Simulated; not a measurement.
Reaction (formal exchange of groups at a C–Si bond): `C[SiH2]B(C)C` + `C=CCCC` → `C=CC(C)CC` + `CB(C)[SiH3]`

Program: an electronic-structure code. Geometries: PBE0-D4/def2-TZVP. ΔE: electronic, gas phase. CCSD(T)/CBS is the MP2 limit (def2-TZVPP, def2-QZVPP) plus CCSD(T) − MP2 in def2-TZVPP, frozen cores. DFT in def2-TZVPP. One conformer a species, not always the lowest.

`C[SiH2]B(C)C`:

Cartesian coordinates in Å:
```
C 1.769 -1.219 1.257
Si 1.115 0.442 0.668
B -0.604 0.358 -0.410
C -1.387 1.681 -0.688
C -1.130 -0.999 -0.978
H 2.707 -1.108 1.804
H 1.049 -1.708 1.918
H 1.949 -1.886 0.410
H 2.153 1.099 -0.189
H 0.933 1.347 1.846
H -2.097 1.761 0.152
H -1.996 1.657 -1.596
H -0.795 2.598 -0.665
H -2.186 -0.993 -1.263
H -0.559 -1.156 -1.908
H -0.920 -1.874 -0.359
```

`C=CCCC`:

Cartesian coordinates in Å:
```
C -0.952 0.794 2.340
C -0.056 0.127 1.625
C -0.285 -0.429 0.261
C 0.657 0.160 -0.785
C 0.452 -0.444 -2.163
H -0.721 1.182 3.325
H -1.955 0.972 1.964
H 0.939 -0.025 2.041
H -0.142 -1.518 0.285
H -1.325 -0.257 -0.038
H 1.693 0.006 -0.463
H 0.510 1.244 -0.826
H 1.133 -0.008 -2.897
H -0.570 -0.279 -2.517
H 0.624 -1.524 -2.150
```

`C=CC(C)CC`:

```xyz
18

C    -1.422   -0.140    1.864
C    -0.536   -0.635    1.012
C     0.490    0.155    0.263
C     1.893   -0.306    0.645
C     0.278    0.043   -1.249
C    -1.036    0.629   -1.731
H    -1.466    0.923    2.079
H    -2.134   -0.776    2.378
H    -0.526   -1.709    0.822
H     0.378    1.210    0.546
H     2.038   -1.360    0.388
H     2.068   -0.196    1.717
H     2.651    0.274    0.111
H     0.343   -1.014   -1.535
H     1.113    0.544   -1.751
H    -1.140    0.533   -2.814
H    -1.889    0.131   -1.264
H    -1.104    1.693   -1.483
```

`CB(C)[SiH3]`:

```xyz
13

C    -0.455   -1.472   -0.581
B     0.011   -0.037   -0.185
C     0.672    0.905   -1.239
Si   -0.222    0.564    1.742
H    -0.473   -2.208    0.226
H    -1.507   -1.342   -0.889
H     0.065   -1.887   -1.450
H     0.439    1.965   -1.115
H     1.756    0.826   -1.056
H     0.510    0.608   -2.279
H     0.869   -0.045    2.563
H    -0.154    2.040    1.941
H    -1.511    0.082    2.320
```

```tsv
level	ΔE (kcal/mol)	difference from CCSD(T)/CBS
PBE-D4	8.1	0.6
PBE0-D4	8.1	0.6
PBE	8.8	1.3
HF/def2-TZVPP	8.5	1.0
MP2/def2-TZVPP	7.0	-0.5
SCS-MP2/def2-TZVPP	6.9	-0.6
CCSD/def2-TZVPP	7.3	-0.2
CCSD(T)/def2-TZVPP	7.1	-0.4
HF/CBS(def2)	8.6	1.1
MP2/CBS(def2)	7.4	-0.1
CCSD(T)/CBS	7.5	0
```

Largest T1 diagnostic among the species: 0.011.

In def2-TZVPP, CCSD(T) changes the Hartree–Fock value by −1.5 kcal/mol (the triples alone add −0.3 kcal/mol) and MP2 changes it by −1.6 kcal/mol. The D4 term adds −1.1 kcal/mol with B3LYP and −0.6 kcal/mol with PBE0; it sums over pairs of atoms, weighted by their polarisabilities, and B3LYP, whose exchange is more repulsive, gets the larger term.

B3LYP here is the variant with VWN-RPA as its local correlation; programs differ in this.

CCSD(T)/CBS has its own doubt, a few kJ/mol and more with outer-core shells, so smaller differences from it don't rank the levels.

Wall-clock times of runs on species here (13 to 18 atoms): PBE-D4/def2-TZVPP single point (4 runs), 1.9 to 17 s each on 2 to 4 threads, plus one NVIDIA H100 GPU for one of the runs; PBE0-D4/def2-TZVPP single point (4 runs), 2.2 to 15 s each on 2 to 4 threads, plus one NVIDIA H100 GPU for one of the runs; MP2/def2-QZVPP single point (4 runs), 6.5 to 34 s each on 2 to 4 threads, plus one NVIDIA H100 GPU for 2 of the runs; PBE0-D4/def2-TZVP relaxation (4 runs), 27 to 95 s each on 2 to 4 threads, plus one NVIDIA H100 GPU for 2 of the runs; CCSD(T)/def2-TZVPP single point (4 runs), 6 s to 16 min each on 2 to 4 threads, plus one NVIDIA H100 GPU for 2 of the runs; PBE0-D4/def2-TZVP vibrational analysis, 1.8 min on 4 threads. They ran on AMD EPYC 7R13 or Arm Neoverse V2 (where recorded). Some hosts and some GPUs were shared, and the program was a development build.
